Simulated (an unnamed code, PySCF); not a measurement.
Stretching the Be1–H2 bond in BeH2Se (SMILES [BeH][SeH]) (multiplicity 1 held, fragments rigid). Energies count from the point at 1.326 Å.
Geometry at that point (charge 0, multiplicity 1):
| atom | x (Å) | y (Å) | z (Å) |
|---|---|---|---|
| Be | -0.6897 | -0.7607 | -1.4180 |
| H | -1.2093 | -1.3411 | -2.4906 |
| Se | 0.0918 | 0.1603 | 0.2240 |
| H | 0.8465 | -1.0648 | 0.5466 |

R- and RO- levels are restricted; in cc, def2 and unpolarised 6-31G sets they are followed outwards from rest. Unrestricted levels (U-) break spin symmetry where that is lower. Active spaces are followed from a long bond inwards. Levels need not reach the same state.

Cores are frozen in the correlated methods. Filled d and f shells under p-block atoms count as core. Rows in LANL2DZ carry no dispersion term and start afresh at each structure. LANL2DZ brings its own core potentials from Na on.

Run with the unnamed code (Gaussian basis) for Hartree–Fock, density functionals and correlated methods; PySCF for LANL2DZ rows. Each number belongs to the level named beside it.

```tsv
level	energy at R = 4.242 Å (kJ/mol)
R-BP86/LANL2DZ	487.9
R-wB97X-V/aug-cc-pVTZ	593.7
R-MP2/aug-cc-pVTZ	___
U-MP2/aug-cc-pVTZ	380.8
R-SCS-MP2/aug-cc-pVTZ	___
R-CCSD/aug-cc-pVTZ	413.1
R-CCSD(T)/aug-cc-pVTZ	368.2
SC-NEVPT2 on CASSCF(2,2)/aug-cc-pVTZ	374.6
FIC-MRCISD on CASSCF(2,2)/aug-cc-pVTZ	386.7
```

At this length R-CCSD ends too high, above both multireference values, and the triples pull R-CCSD(T) below them: this is a failure of coupled cluster on a closed-shell reference for a broken bond, and neither value is the bond's true energy.

Problem. Complete the blanks.

Solution. 
- R-MP2/aug-cc-pVTZ, energy at R = 4.242 Å (kJ/mol): 527.9
- R-SCS-MP2/aug-cc-pVTZ, energy at R = 4.242 Å (kJ/mol): 511.2

Doubts at one or more of the structures used: a restricted determinant that unrestricted orbitals would lower (R-wB97X-V/aug-cc-pVTZ, R-MP2/aug-cc-pVTZ, R-SCS-MP2/aug-cc-pVTZ, R-CCSD/aug-cc-pVTZ, R-CCSD(T)/aug-cc-pVTZ); a spin-contaminated determinant (U-MP2/aug-cc-pVTZ); other coupled-cluster roots lie near (R-CCSD/aug-cc-pVTZ, R-CCSD(T)/aug-cc-pVTZ); T1 above 0.05 (R-CCSD/aug-cc-pVTZ, R-CCSD(T)/aug-cc-pVTZ).

The unnamed code is a first-principles code.
